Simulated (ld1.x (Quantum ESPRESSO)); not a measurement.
Logarithmic derivatives: Fr, PAW

```json
{"Element": "Fr", "Generator": "ld1.x (Quantum ESPRESSO) 7.5", "Type": "PAW", "Functional": "PBE", "Relativity": "scalar-relativistic", "Frozen core": "[Xe] 4f14 5d10", "Valence charge": "9", "Reference configuration": "6s2 6p6 6d1 7s0 7p0", "Partial waves": "6s (bound): rcut 2.25, rcutus 2.70 bohr; 7s (bound, empty): rcut 2.25, rcutus 2.70 bohr; 6p (bound): rcut 3.30, rcutus 3.95 bohr; 7p (bound, empty): rcut 3.30, rcutus 3.95 bohr; 6d (bound): rcut 4.15, rcutus 4.60 bohr; 6d channel at 0.6 Ry: rcut 4.15, rcutus 4.60 bohr", "Local potential": "all-electron potential smoothed inside 2.10 bohr (lloc = -1)", "Core correction": "Bessel-smoothed model core inside 2.65 bohr", "Augmentation charge": "BESSEL, radius 2.15 bohr"}
```

The phase is arctan(r·u′/u) with u = r·R(r), unwrapped; energies in Ry, scanned from -4 to 5 Ry. A pole is an energy at which the radial function vanishes at the test radius. The pseudo phase is shifted by a multiple of π to meet the all-electron one at the reference energy, and phase errors are pseudo minus all-electron; the curves can meet again beyond the range given. Levels narrower than the energy grid can be missing from the lists of poles.

| channel | radius (bohr) | reference energy (Ry) | poles, all-electron | poles, pseudo | unbroken range about the reference energy with phases within 0.05 rad | phase error 1 Ry above the reference energy (rad) |
| --- | --- | --- | --- | --- | --- | --- |
| s | 5.03 | -0.19 | 0.35, 2.81 | 0.35, 3.65 | below 1.1 | +0.007 |
| p | 5.03 | -0.07 | -0.92, 0.97, 3.68 | -0.92, -0.83, 0.62, 2.76 | -0.8 to 0.1 | -0.272 |
| d | 5.03 | -0.04 | 0.26, 2.09 | -3.40, 0.26, 1.73 | -3.3 to 0.9 | -0.111 |

The ghost test of this file was not conclusive. Its overlap operator is not positive definite in a basis up to 400 Ry (lowest eigenvalue s -1.82, p -0.51, d -0.33), so the file is unfit for use: the generalised eigenproblem breaks down once the basis is large enough, and its test numbers describe a broken file.

Phases in the p channel:

| E (Ry) | all-electron | pseudo |
| --- | --- | --- |
| -4.00 | 1.468 | 4.610 |
| -3.76 | 1.465 | 4.607 |
| -3.52 | 1.461 | 4.603 |
| -3.28 | 1.457 | 4.599 |
| -3.04 | 1.452 | 4.594 |
| -2.80 | 1.446 | 4.588 |
| -2.56 | 1.440 | 4.582 |
| -2.32 | 1.433 | 4.575 |
| -2.08 | 1.423 | 4.566 |
| -1.84 | 1.412 | 4.556 |
| -1.60 | 1.397 | 4.542 |
| -1.36 | 1.376 | 4.523 |
| -1.12 | 1.329 | 4.485 |
| -0.88 | -1.699 | 1.505 |
| -0.64 | -1.814 | -1.836 |
| -0.40 | -1.899 | -1.909 |
| -0.16 | -2.079 | -2.081 |
| 0.08 | -2.792 | -2.829 |
| 0.32 | -4.187 | -4.320 |
| 0.56 | -4.536 | -4.664 |
| 0.80 | -4.659 | -4.845 |
| 1.04 | -4.730 | -5.170 |
| 1.28 | -4.788 | -6.848 |
| 1.52 | -4.853 | -7.545 |
| 1.76 | -4.959 | -7.693 |
| 2.00 | -5.251 | -7.760 |
| 2.24 | -6.739 | -7.800 |
| 2.48 | -7.519 | -7.828 |
| 2.72 | -7.685 | -7.851 |
| 2.96 | -7.757 | -7.870 |
| 3.20 | -7.799 | -7.888 |
| 3.44 | -7.830 | -7.906 |
| 3.68 | -7.854 | -7.925 |
| 3.92 | -7.877 | -7.947 |
| 4.16 | -7.900 | -7.975 |
| 4.40 | -7.927 | -8.013 |
| 4.64 | -7.963 | -8.074 |
| 4.88 | -8.022 | -8.191 |

Timing: the run behind this took 1.7 s (wall time) on one thread (processor not recorded).
